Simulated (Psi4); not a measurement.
## Extrapolating along a basis family

System: H4BCl2NO, singlet, geometry from GFN2-xTB. Level: PBE0/cc-pV(D+d)Z run with Psi4. Sums are taken with unrounded values, so a last digit can differ.

Input for Psi4:
```
memory 2 GB

molecule {
0 1
  B    -0.19039323    0.18207451   -0.24447450
  Cl    1.57400283    0.61455212    0.15441698
  Cl   -0.98447393   -0.70633231    1.18906071
  O    -0.94411014    1.17009011   -0.84218848
  H    -1.08236116    1.97071296   -0.34041743
  N    -0.05046047   -0.99794878   -1.38516481
  H    -0.95505504   -1.10014642   -1.84385865
  H     0.21476112   -1.87308579   -0.93483763
  H     0.65873414   -0.72266965   -2.06397302
}

set basis cc-pv(d+d)z

energy('pbe0')
print_variables()
```

The same job in three bases:

```tsv
basis	X	SCF energy (Eh)
cc-pV(D+d)Z	2	-1077.341163
cc-pV(T+d)Z	3	-1077.424442
cc-pV(Q+d)Z	4	-1077.444950
```

Estimate the basis-set limit.

For E(X) = E∞ + A exp(-bX) three points give E∞ = E3 - (E3 - E2)²/(E1 + E3 - 2 E2) = -1077.444950 - (-0.020508)²/(0.062770) = -1077.45165 Eh, so the largest basis still lies 6.7 mEh above this estimate. The second step gains 0.25 of the first. The exponential form is used since the steps shrink steadily here. These limits are estimates from the fitted forms, not computed values.
